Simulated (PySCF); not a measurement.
**Finite-field polarisability of K- (potassium, charge -1)**

[Ar] 4s2, closed-shell 1S. All numbers are calculated (PySCF 2.14, no relativity, point nucleus, in dyall-acv3z (25s18p7d3f, 135 functions)). Frozen: [Ne]. Energy changes in a uniform field (μhartree):

| axis | F (au) | HF | MP2 | CCSD | CCSD(T) |
| --- | --- | --- | --- | --- | --- |
| x | 0.00028 | -98.998 | -62.271 | -62.629 | -61.766 |
| x | 0.00056 | -397.954 | -254.964 | -252.764 | -249.537 |

Task: Derive α along x at CCSD(T) from the two fields.

Result: With ΔE = −αF²/2 − γF⁴/24, α = −(16 ΔE(F) − ΔE(2F))/(6F²) = 1570 bohr³.

Task: And the mean polarisability at each level?

Result: HF 2521, MP2 1576, CCSD 1593, CCSD(T) 1570 bohr³.

The polarisability of an anion needs two sets of diffuse s and p functions; this basis lacks them, so these values show the method and not the converged property.
